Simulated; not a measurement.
Be(OMe)2 (C₂H₆BeO₂). The state is a triplet with charge 0. Geometry r2SCAN-D4/def2-SVP, that of the neutral singlet; atoms count from 1.

Cartesian coordinates in Å:
```
Be 0.009 -0.001 0.017
O 1.226 0.085 -0.668
C 2.408 0.171 -1.364
H 3.046 0.989 -0.978
H 2.233 0.367 -2.439
H 2.991 -0.767 -1.289
O -1.205 -0.088 0.705
C -2.411 -0.171 1.359
H -2.993 0.765 1.257
H -2.272 -0.357 2.441
H -3.034 -0.993 0.959
```

At PBE0-D4/def2-TZVP a singlet of charge 0 lies 6.17 eV below the triplet at the same geometry.

(1) Estimate the Mulliken populations from the PBE0/def2-TZVP orbitals of the program.

(2) Where does the spin sit?

(3) And the Mayer bond orders between bonded heavy atoms (over 0.3)?

## Answers

(1) 
```tsv
atom	charge (e)	spin (α − β)
Be1	-0.58	0.85
O2	0.03	0.46
C3	-0.22	0.00
H4	0.15	0.02
H5	0.17	0.08
H6	0.15	0.02
O7	0.03	0.46
C8	-0.22	0.00
H9	0.15	0.02
H10	0.17	0.08
H11	0.15	0.02
```
Mulliken values and Mayer orders depend strongly on the basis.

(2) Summed by element: Be 0.85, O 0.91, C 0.00, H 0.23, of 2 unpaired in all. Largest on single atoms: Be1 0.85, O2 0.46, O7 0.46.

(3) Be1–O2 1.22 (1.40 Å); Be1–O7 1.22 (1.40 Å); O2–C3 0.97 (1.37 Å); O7–C8 0.97 (1.37 Å).
